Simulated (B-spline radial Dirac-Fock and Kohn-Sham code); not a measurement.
## Diagram lines of Fr¹⁶⁺

System: Fr¹⁶⁺ in the configuration [Xe] 4f14 5d3.

Method: ΔSCF Dirac-Fock with Breit, self-energy and vacuum polarisation, finite nucleus, configuration average. Computed with a radial B-spline solver. A line energy is the difference of two single-hole energies; the list is a selection of electric-dipole transitions between resolved j subshells. No correlation.

```
 line  energy (eV)  wavelength (Å)
 K-N3     100298.4         0.12362
 K-N2     100129.5         0.12382
 K-M3      97468.4         0.12720
 K-M2      96809.0         0.12807
 K-L3      86100.5         0.14400
 K-L2      83224.8         0.14898
L1-O3      18541.9         0.66867
L1-N3      17812.8         0.69604
L1-N2      17643.9         0.70270
L2-N4      17312.3         0.71616
L2-N1      16757.2         0.73989
L1-M3      14982.8         0.82751
```
